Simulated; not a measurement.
Species: Rf II. Configuration: [Rn] 5f14 6d1 7s2. Calculated with a radial shooting solver on a logarithmic mesh with Libxc functionals: scalar-relativistic Kohn-Sham, LDA (Slater exchange, Perdew-Wang correlation), spin-unpolarised, spherical densities, finite nucleus; Fermi nuclear charge, rms radius 5.95 fm (estimated from 0.836 A^(1/3) + 0.57 fm).

Unscreened Slater integrals over Kohn-Sham orbitals (cm^-1).

F0(6d,6d): 81869
F2(6d,6d): 42283
F4(6d,6d): 27678
F0(6d,7s): 71534
G2(6d,7s): 29177
F0(6d,5f): 104660
F2(6d,5f): 28759
F4(6d,5f): 14115
G1(6d,5f): 12957
G3(6d,5f): 10156
G5(6d,5f): 7769.1
F0(6d,6p): 98585
F2(6d,6p): 44171
G1(6d,6p): 46851
G3(6d,6p): 29104
F0(7s,7s): 65701
F0(7s,5f): 83530
G3(7s,5f): 4004.2
F0(7s,6p): 80117
G1(7s,6p): 9009.2
F0(5f,5f): 212420
F2(5f,5f): 105720
F4(5f,5f): 69330
F6(5f,5f): 51048
F0(5f,6p): 157550
F2(5f,6p): 65795
G2(5f,6p): 38689
G4(5f,6p): 29130
F0(6p,6p): 136030
F2(6p,6p): 74232

Derived for the open shells (J is the average intra-shell exchange parameter used in DFT+U). 6d: Racah B = F2/49 - 5 F4/441 = 549.1 cm^-1, C = 35 F4/441 = 2197 cm^-1, C/B = 4.00, F4/F2 = 0.655, J = (F2 + F4)/14 = 4997 cm^-1.

The calculation behind this took 2.6 s (wall time) on one thread (processor not recorded).
